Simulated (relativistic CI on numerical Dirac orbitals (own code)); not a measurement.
A reference radial Dirac CI calculation of Ds3+ gave the lowest total energy -44907.04188 Ha in 39 SCF steps, from this input:

```
atom Ds  Z=110  charge=3  electrons=107
nucleus A=282  rms_radius_fm=6.0522
hamiltonian dirac-coulomb  breit=on  qed=on  c_scale=1
orbitals kli  potential=per-configuration
slater_scale 1
correlation none
mixing on
grid step=0.0125 r_max=80.9
scf mixing=0.4 start=green max_iterations=150 tolerance=2e-08 node_fill=0.05
configurations
  [Rn] 5f14 6d5 7s2
  [Rn] 5f14 6d6 7s
  [Rn] 5f14 6d7
end
```

One setting was then changed (and the iteration limit cut to 68), and the output read:

```
SCF 1: [Rn] 5f14 6d5 7s2
 iter      energy (Ha)   residual   last orbital (Ha)
    1    -44947.957643   3.55e+00     -2.60145
    2    -45024.960088   1.57e+00     -1.72150
    3    -45032.972017   5.11e-01     -1.47902
    4    -45033.959120   1.69e-01     -1.49309
    5    -45034.019874   2.79e-02     -1.46467
    6    -45034.017941   1.74e-02     -1.45843
    7    -45034.021785   5.10e-03     -1.46088
    8    -45034.023370   1.02e-03     -1.46228
    9    -45034.023232   2.77e-04     -1.46201
   10    -45034.023172   5.39e-06     -1.46193
   11    -45034.023172   6.30e-07     -1.46193
   12    -45034.023172   1.58e-07     -1.46193
   13    -45034.023172   1.77e-09     -1.46193
   14    -45034.023172   1.24e-09     -1.46193
   15    -45034.023172   5.01e-10     -1.46193
   16    -45034.023172   3.39e-10     -1.46193
   17    -45034.023172   7.03e-11     -1.46193
   18    -45034.023172   5.52e-12     -1.46193
   19    -45034.023172   5.13e-12     -1.46193
   20    -45034.023172   6.16e-12     -1.46193
   21    -45034.023172   1.96e-12     -1.46193
   22    -45034.023172   1.64e-12     -1.46193
   23    -45034.023172   7.84e-13     -1.46193
   24    -45034.023172   6.97e-13     -1.46193
   25    -45034.023172   5.78e-13     -1.46193
   26    -45034.023172   8.31e-13     -1.46193
   27    -45034.023172   4.65e-13     -1.46193
   28    -45034.023172   4.35e-13     -1.46193
   29    -45034.023172   4.11e-13     -1.46193
   30    -45034.023172   1.27e-13     -1.46193
   31    -45034.023172   2.07e-13     -1.46193
   32    -45034.023172   2.84e-13     -1.46193
   33    -45034.023172   2.11e-13     -1.46193
   34    -45034.023172   1.70e-13     -1.46193
   35    -45034.023172   8.67e-14     -1.46193
   36    -45034.023172   1.80e-13     -1.46193
   37    -45034.023172   8.55e-14     -1.46193
   38    -45034.023172   1.26e-13     -1.46193
   39    -45034.023172   1.97e-14     -1.46193
   40    -45034.023172   7.17e-14     -1.46193
   41    -45034.023172   4.23e-14     -1.46193
   42    -45034.023172   4.49e-14     -1.46193
   43    -45034.023172   5.54e-14     -1.46193
   44    -45034.023172   6.00e-14     -1.46193
   45    -45034.023172   1.86e-13     -1.46193
   46    -45034.023172   6.43e-14     -1.46193
   47    -45034.023172   1.92e-13     -1.46193
   48    -45034.023172   2.12e-13     -1.46193
   49    -45034.023172   3.93e-14     -1.46193
   50    -45034.023172   9.84e-14     -1.46193
   51    -45034.023172   6.10e-14     -1.46193
   52    -45034.023172   2.54e-13     -1.46193
   53    -45034.023172   2.51e-13     -1.46193
   54    -45034.023172   1.87e-14     -1.46193
   55    -45034.023172   1.40e-13     -1.46193
   56    -45034.023172   2.00e-13     -1.46193
   57    -45034.023172   2.58e-13     -1.46193
   58    -45034.023172   2.69e-13     -1.46193
   59    -45034.023172   1.72e-13     -1.46193
   60    -45034.023172   6.64e-14     -1.46193
   61    -45034.023172   1.70e-13     -1.46193
   62    -45034.023172   4.31e-14     -1.46193
   63    -45034.023172   1.69e-13     -1.46193
   64    -45034.023172   1.56e-13     -1.46193
   65    -45034.023172   5.59e-14     -1.46193
   66    -45034.023172   1.85e-13     -1.46193
   67    -45034.023172   6.83e-14     -1.46193
   68    -45034.023172   4.65e-14     -1.46193
error: SCF of 1s2 2s2 2p6 3s2 3p6 3d10 4s2 4p6 4d10 4f14 5s2 5p6 5d10 5f14 6s2 6p6 6d5 7s2 did not converge
end: not converged
```

Which setting was changed?
A. configuration list
B. speed of light
C. SCF tolerance
D. charge

C. The SCF tolerance 1e-14. This setting is bad on purpose; its numbers may not be properties of the ion.
